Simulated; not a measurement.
The neptunium ion Np13+ is in [Hg]. All-electron calculation, Dirac Kohn-Sham, relativistic LDA (MacDonald-Vosko exchange, VWN5 correlation), spin-unpolarised, spherical densities, finite nucleus; Fermi nuclear charge, rms radius of each element as measured or else 0.836 A^(1/3) + 0.57 fm. Program: a radial shooting solver on a logarithmic mesh with Libxc functionals. Sub-shells are occupied by j as written (lower j first in brackets). One electron is removed from 5d5/2, 6s1/2, 5d3/2, 5p3/2 in turn, with full relaxation. Which removal costs least, and what does each cost?

Answer. 6s1/2 238.32 eV; 5d5/2 314.22 eV; 5d3/2 324.06 eV; 5p3/2 419.57 eV. The 6s1/2 electron leaves first.

Timing: 5 timed runs behind this took 0.38 to 0.39 s of wall time each (median 0.39 s), on one thread (processor not recorded).
